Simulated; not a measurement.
All-electron atom: Rn3+ in [Hg] 6p(up 1.75, down 1.25) (fractional occupations, a model configuration). Calculated with a radial shooting solver on a logarithmic mesh with Libxc functionals: scalar-relativistic Kohn-Sham, PBE, spin-polarised, spherical densities, point nucleus.

Normalised radial functions P(r) = r R(r), r in bohr:

| r | 5d up |
|---|---|
| 0.002217 | 0.0001 |
| 0.00347 | 0.0004 |
| 0.005432 | 0.0014 |
| 0.008502 | 0.0047 |
| 0.0132 | 0.0143 |
| 0.02066 | 0.0418 |
| 0.03234 | 0.1099 |
| 0.05062 | 0.2411 |
| 0.07859 | 0.3864 |
| 0.123 | 0.3283 |
| 0.1925 | -0.1608 |
| 0.3013 | -0.5895 |
| 0.4679 | -0.0567 |
| 0.7323 | 0.9293 |
| 1.146 | 1.0011 |
| 1.794 | 0.4103 |
| 2.786 | 0.0656 |
| 4.36 | 0.0026 |
| 6.824 | 0.0000 |

5d up: eigenvalue -77.409 eV, 2 radial nodes at r = 0.171, 0.480 bohr, <r> = 1.07 bohr, 90 % of the charge inside 1.58 bohr.

The calculation behind this took 0.25 s of wall time on one thread (processor not recorded).
